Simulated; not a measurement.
The numbers below are computed, except where a source is named.
All-electron atom: Rf11+ in [Hg] 5f7 6p5.75 7p0.25 (fractional occupations, a model configuration). Level of theory: scalar-relativistic Kohn-Sham, HCTH/407, spin-polarised, spherical densities, finite nucleus; open shells are filled with parallel spins first (spin-orbit coupling, left out, can overturn this in heavy ions); Fermi nuclear charge, rms radius 5.95 fm (estimated from 0.836 A^(1/3) + 0.57 fm) (a radial shooting solver on a logarithmic mesh with Libxc functionals).

Local quantities along the radius. ELF = 1/(1 + alpha^2) is the electron localisation function; alpha = (tau - tau_W)/tau_unif compares the Pauli kinetic energy density with that of the uniform gas (summed over spins). tau is taken from the large components.

```
   r/bohr * ELF (the largest magnitude, 1, reaches the edge; | marks zero)
 0.001188 |                                                      *
 0.001384 |                                                      *
 0.001611 |                                                      *
 0.001875 |                                                      *
 0.002183 |                                                      *
 0.002541 |                                                      *
 0.002958 |                                                      *
 0.003444 |                                                      *
 0.004009 |                                                      *
 0.004668 |                                                     *
  0.00539 |                                                     *
 0.006275 |                                                   *
 0.007306 |                                                 *
 0.008505 |                                            *
 0.009901 |                                    *
  0.01153 |                           *
  0.01342 |                    *
  0.01562 |                 *
  0.01819 |                   *
  0.02117 |                         *
  0.02465 |                                 *
  0.02846 |                                      *
  0.03314 |                                        *
  0.03858 |                                       *
  0.04491 |                                 *
  0.05228 |                        *
  0.06086 |                  *
  0.07085 |                     *
  0.08249 |                             *
  0.09603 |                                    *
   0.1118 |                                     *
   0.1291 |                               *
   0.1503 |                    *
    0.175 |                 *
   0.2037 |                          *
   0.2371 |                                    *
   0.2761 |                                      *
   0.3214 |                               *
   0.3741 |                   *
   0.4356 |                 *
   0.5071 |                           *
   0.5903 |                                  *
   0.6817 |                                *
   0.7936 |                           *
   0.9239 |                        *
    1.076 |                            *
    1.252 |                                *
    1.458 |                              *
    1.697 |               *
    1.976 |   *
      2.3 |*
    2.677 | *
    3.092 | *
      3.6 |*
    4.191 *
    4.879 *
```

On this mesh the ELF has minima near r = 0.016, 0.061, 0.17, 0.44, 0.92 bohr, which separate the shells, and maxima near 0.033 (0.75), 0.11 (0.69), 0.28 (0.71), 0.59 (0.64), 1.3 (0.60).

Self-consistent cycle (total energy in hartree, residual of the potential): 1: -38322.89397, 6e+01; 2: -38412.02206, 3e+01; 3: -38442.61965, 2e+00; 4: -38441.80852, 2e+00; 5: -38442.04327, 2e-01; 6: -38442.05000, 4e-02; 7: -38442.05098, 6e-03; 8: -38442.05112, 4e-04; 9: -38442.05113, 5e-05; 10: -38442.05113, 3e-05; 11: -38442.05113, 1e-05; 12: -38442.05113, 9e-07; 13: -38442.05113, 8e-08; 14: -38442.05113, 2e-08.

Timing: the run behind this took 0.34 s of wall time on one thread of Arm Neoverse V2. The host was shared, so the time is rough.
